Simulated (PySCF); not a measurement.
A GIAO shielding run with PySCF 2.14 (density fitting, scalar relativity only through the core potential, gas phase) on SMILES [H][Ga]([H])([H])<-[Sb]([CH3])([CH3])[CH3], C₃H₁₂GaSb:

```
$ OMP_NUM_THREADS=1 python probes_run.py task.json out

{"job": {"kind": "nmr", "xc": "B3LYP", "basis": {"default": "pcSseg-1", "Ga": "pcSseg-2", "Sb": "def2-TZVP"}, "pop": false}, "charge": 0, "multiplicity": 1}
Ga     0.026726     0.016971    -2.883456
Sb    -0.007859    -0.002150    -0.128676
C      1.130283     1.492147     0.911294
C     -1.878849     0.236863     0.897814
C      0.713817    -1.745146     0.896908
H      1.023656     1.359554     1.997069
H      0.769784     2.488972     0.622463
H      2.188292     1.402460     0.629170
H     -2.322719     1.203374     0.621961
H     -2.564486    -0.567051     0.596289
H     -1.718869     0.198808     1.984477
H      0.119771    -2.617486     0.591721
H      1.763365    -1.918394     0.623371
H      0.632634    -1.603391     1.983684
H      1.595880    -0.043526    -3.063939
H     -0.698020     1.404639    -3.098723
H     -0.801935    -1.307234    -3.121186
```

Hardware: 1 thread of an Arm Neoverse V1, shared host.

(1) How large is the calculation?

(2) How long does it take, and how much memory does it need?

(3) And these other runs on the same molecule and hardware: GIAO shielding at PBE/pcSseg-1 (pcSseg-2 on Ga, def2-TZVP on Sb); GIAO shielding at PBE0/pcSseg-1 (pcSseg-2 on Ga, def2-TZVP on Sb)?

Answers

(1) 84 electrons, 224 basis functions and 1105 auxiliary functions.

(2) 42 s of wall time, with 14 SCF cycles and 4 response iterations; peak memory 1.2 GiB. Times on a shared host scatter by some tens of per cent.

(3) PBE/pcSseg-1 (pcSseg-2 on Ga, def2-TZVP on Sb): 224 functions, 68 s; PBE0/pcSseg-1 (pcSseg-2 on Ga, def2-TZVP on Sb): 224 functions, 53 s.
